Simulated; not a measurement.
Compare A (`C[C@@H]1N[Si@@H]1F`) with its isomer B (`N=CC(F)[SiH3]`).

Program: an electronic-structure code. Geometries: PBE0-D4/def2-TZVP. ΔE: electronic, gas phase. CCSD(T)/CBS is the MP2 limit (def2-TZVPP, def2-QZVPP) plus CCSD(T) − MP2 in def2-TZVPP, frozen cores. Functionals use def2-TZVPP. B3LYP here is the variant with VWN-RPA as its local correlation; programs differ in this. One conformer a species, not always the lowest.

A:

```xyz
11

C    -1.511   -0.100    0.120
C    -0.076    0.159    0.489
N     0.723    0.958   -0.517
Si    1.408   -0.561   -0.287
F     1.366   -1.580   -1.506
H    -2.109    0.814    0.204
H    -1.595   -0.460   -0.907
H    -1.948   -0.851    0.783
H     0.047    0.489    1.524
H     1.003    1.903   -0.308
H     2.692   -0.772    0.406
```

B:

```xyz
11

N     1.502    0.986    1.245
C     1.313    0.027    0.445
C     0.045   -0.735    0.231
F     0.323   -1.953   -0.384
Si   -1.165    0.245   -0.881
H     0.665    1.180    1.801
H     2.136   -0.279   -0.209
H    -0.433   -0.949    1.195
H    -0.487    0.571   -2.159
H    -2.371   -0.582   -1.126
H    -1.529    1.490   -0.157
```

Q: Which isomer does CCSD(T)/CBS put lower? Give the gap. (Best estimate.)

A: the program gave: A, by 53.3 kcal/mol.

Q: Give E(B) − E(A) in kcal/mol with HF/def2-TZVPP, B3LYP-D4, MP2/def2-TZVPP, CCSD/def2-TZVPP, LDA (SPW92), PBE-D4, ωB97M-V. (An estimate is asked.)

A: Computed: HF/def2-TZVPP 46.9, B3LYP-D4 49.0, MP2/def2-TZVPP 56.8, CCSD/def2-TZVPP 51.3, LDA (SPW92) 55.3, PBE-D4 49.9, ωB97M-V 52.3. None reverses the order clearly.

Q: Does the order hold for the free energy at 298.15 K (harmonic terms from PBE0-D4)? (Estimate.)

A: Computed: Yes: G(B) − G(A) = +48.9 kcal/mol, for one conformer each.

Largest T1 diagnostic: 0.013.

Leaving LDA and LC-ωPBE aside and taking each functional with its dispersion term where it has one, the values, not all of them listed here, spread over 9.7 kcal/mol, from BLYP-D4 to PBE-QIDH. LDA lies +5.4 kcal/mol from PBE without D4. From PBE to PBE0 (25 % exact exchange), in def2-TZVPP and without D4, E(B) − E(A) moves by +2.8 kcal/mol.

Wall times of runs on species here (11 atoms): BLYP-D4/def2-TZVPP single point (2 runs), 1.8 to 2 s each; LC-wPBE/def2-TZVPP single point (2 runs), 2.5 s each; B3LYP-D4/def2-TZVPP single point (2 runs), 3.6 to 4.3 s each; wB97M-V/def2-TZVPP single point (2 runs), 11 s each; PBE0-D4/def2-TZVP relaxation (2 runs), 20 to 34 s each; CCSD(T)/def2-TZVPP single point (2 runs), 2.4 to 2.6 min each. They ran on 4 threads of Arm Neoverse V1 or Arm Neoverse V2. The hosts were shared, so the times are rough. The program was a development build.
